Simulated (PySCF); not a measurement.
Species: C₉H₉N.
SMILES with atom numbers: `[CH2:1]=[CH:2]/[CH:3]=[CH:4]/[c:5]1[cH:6][cH:7][cH:8][cH:9][n:10]1` (hydrogens: H11, H12 on C1; H13 on C2; H14 on C3; H15 on C4; H16 on C6; H17 on C7; H18 on C8; H19 on C9)

The same species was optimised twice, with GFN2-xTB and with PBE0-D3(BJ)/def2-SVP (PySCF), and the same property calculations (PySCF, gas phase) were run on both structures.

```
     coordinate  GFN2-xTB  PBE0-D3(BJ)/def2-SVP  change
      C4–C5 (Å)     1.450                 1.462  +0.012
      C1=C2 (Å)     1.332                 1.343  +0.011
      C8–C9 (Å)     1.389                 1.398  +0.009
      C6–C7 (Å)     1.382                 1.390  +0.008
      C2–C3 (Å)     1.438                 1.446  +0.008
     C9–N10 (Å)     1.316                 1.324  +0.008
      C3=C4 (Å)     1.342                 1.348  +0.006
     C5–N10 (Å)     1.336                 1.342  +0.006
      C7–C8 (Å)     1.387                 1.392  +0.005
      C5–C6 (Å)     1.400                 1.405  +0.005
   C4–C5–C6 (°)     120.6                 120.2    -0.4
   C2–C3–C4 (°)     123.8                 124.2    +0.4
  C4–C5–N10 (°)     117.9                 118.2    +0.3
   C3–C4–C5 (°)     123.5                 123.7    +0.2
   C1–C2–C3 (°)     123.7                 123.8    +0.1
  C6–C5–N10 (°)     121.5                 121.6    +0.1
  C5–N10–C9 (°)     118.8                 118.8     0.0
   C5–C6–C7 (°)     119.2                 119.2     0.0
C1–C2–C3–C4 (°)       180                   180       0
C3–C4–C5–C6 (°)       180                   180       0
```

Rotational constants: A = 4825, B = 625.7, C = 553.9 MHz (GFN2-xTB) against A = 4775, B = 616.5, C = 546.0 MHz (PBE0-D3(BJ)/def2-SVP). Point groups within 0.08 Å: Cs and Cs.

On the GFN2-xTB structure: HOMO (eV) -6.30 [PBE0/pcSseg-1]; LUMO (eV) -1.68 [PBE0/pcSseg-1]; dipole (D) 1.66 [PBE0/pcSseg-1]; GIAO shielding of C1 (ppm) 57.9 [PBE0/pcSseg-1]; GIAO shielding of C2 (ppm) 41.6 [PBE0/pcSseg-1]; GIAO shielding of C3 (ppm) 42.7 [PBE0/pcSseg-1]; GIAO shielding of C4 (ppm) 48.5 [PBE0/pcSseg-1]; GIAO shielding of C5 (ppm) 26.1 [PBE0/pcSseg-1]; GIAO shielding of C6 (ppm) 58.3 [PBE0/pcSseg-1]; GIAO shielding of C7 (ppm) 44.4 [PBE0/pcSseg-1]; GIAO shielding of C8 (ppm) 60.8 [PBE0/pcSseg-1].

Q: What do these properties become on the PBE0-D3(BJ)/def2-SVP structure?

A: 
| property | level | on GFN2-xTB | on PBE0-D3(BJ)/def2-SVP | change |
| --- | --- | --- | --- | --- |
| HOMO (eV) | PBE0/pcSseg-1 | -6.30 | -6.30 | 0.00 |
| LUMO (eV) | PBE0/pcSseg-1 | -1.68 | -1.71 | -0.03 |
| dipole (D) | PBE0/pcSseg-1 | 1.66 | 1.68 | +0.02 |
| energy, GFN2-xTB geometry as zero (kcal/mol) | PBE0/pcSseg-1 | 0.0 | -0.4 | -0.4 |
| GIAO shielding of C1 (ppm) | PBE0/pcSseg-1 | 57.9 | 54.5 | -3.4 |
| GIAO shielding of C2 (ppm) | PBE0/pcSseg-1 | 41.6 | 39.4 | -2.2 |
| GIAO shielding of C3 (ppm) | PBE0/pcSseg-1 | 42.7 | 41.2 | -1.5 |
| GIAO shielding of C4 (ppm) | PBE0/pcSseg-1 | 48.5 | 46.4 | -2.1 |
| GIAO shielding of C5 (ppm) | PBE0/pcSseg-1 | 26.1 | 24.5 | -1.6 |
| GIAO shielding of C6 (ppm) | PBE0/pcSseg-1 | 58.3 | 56.1 | -2.2 |
| GIAO shielding of C7 (ppm) | PBE0/pcSseg-1 | 44.4 | 42.6 | -1.8 |
| GIAO shielding of C8 (ppm) | PBE0/pcSseg-1 | 60.8 | 58.1 | -2.7 |

The heavy atoms differ by 0.019 Å rms after alignment. Among bonds between heavy atoms C1=C2 and C4–C5 change most and about equally (+0.011 to +0.012 Å). Changes are differences of the printed values. Neither structure is proved a minimum here.

The values belong to the conformer `[CH2:1]=[CH:2]/[CH:3]=[CH:4]/[c:5]1[cH:6][cH:7][cH:8][cH:9][n:10]1`: C1–C2–C3–C4 180°, C3–C4–C5–C6 180°.

Wall time of the runs with 19 atoms in the input: PBE0/pcSseg-1 NMR shielding (2 runs), 36 to 52 s each; PBE0-D3(BJ)/def2-SVP geometry optimisation, 76 s. They ran on one thread (processor not recorded). Each time covers all that its run computed.
